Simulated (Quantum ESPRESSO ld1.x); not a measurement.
All-electron atom: the lawrencium ion Lr4+ in [Xe] 4f14 5d10 5f13.25 6s1.75 6p6 (fractional occupations, a model configuration).

All-electron calculation, scalar-relativistic Kohn-Sham, LDA (Slater exchange, VWN5 correlation), spin-polarised, spherical densities, point nucleus; open shells are filled with parallel spins first. Program: ld1.x of Quantum ESPRESSO 7.5.

Energy parts (hartree):
part                      energy
total                 -37527.429
kinetic                47004.388
electron-nucleus      -97525.006
Hartree                13556.750
exchange-correlation    -563.562

Orbitals (lengths in bohr, moments of r in powers of bohr):
| orbital | occ. | eigenvalue (hartree) | <r^2> |
|---|---|---|---|
| 1s up | 1 | -5669.80 | 0.0001857 |
| 1s down | 1 | -5669.80 | 0.0001857 |
| 2s up | 1 | -1110.70 | 0.002734 |
| 2s down | 1 | -1110.70 | 0.002734 |
| 2p up | 3 | -877.085 | 0.002642 |
| 2p down | 3 | -877.084 | 0.002642 |
| 3s up | 1 | -291.289 | 0.01762 |
| 3s down | 1 | -291.283 | 0.01762 |
| 3p up | 3 | -228.158 | 0.02001 |
| 3p down | 3 | -228.152 | 0.02001 |
| 3d up | 5 | -183.443 | 0.01686 |
| 3d down | 5 | -183.438 | 0.01686 |
| 4s up | 1 | -80.0528 | 0.07954 |
| 4s down | 1 | -80.0486 | 0.07954 |
| 4p up | 3 | -59.5753 | 0.09672 |
| 4p down | 3 | -59.5712 | 0.09672 |
| 4d up | 5 | -42.5455 | 0.1044 |
| 4d down | 5 | -42.5410 | 0.1043 |
| 4f up | 7 | -25.6467 | 0.09728 |
| 4f down | 7 | -25.6410 | 0.09727 |
| 5s up | 1 | -20.0196 | 0.3186 |
| 5s down | 1 | -20.0046 | 0.3185 |
| 5p up | 3 | -13.3750 | 0.4176 |
| 5p down | 3 | -13.3568 | 0.4174 |
| 5d up | 5 | -7.44342 | 0.5574 |
| 5d down | 5 | -7.42272 | 0.5571 |
| 5f up | 7 | -2.03714 | 1.085 |
| 5f down | 6.25 | -2.01584 | 1.089 |
| 6s up | 1 | -4.19897 | 1.485 |
| 6s down | 0.75 | -4.17839 | 1.489 |
| 6p up | 3 | -2.61237 | 2.328 |
| 6p down | 3 | -2.59739 | 2.339 |

The highest occupied level is 5f down at -54.854 eV. Spin moment in Bohr magnetons: 1.

Run time: the run behind this took 1.9 s on one thread (processor not recorded).
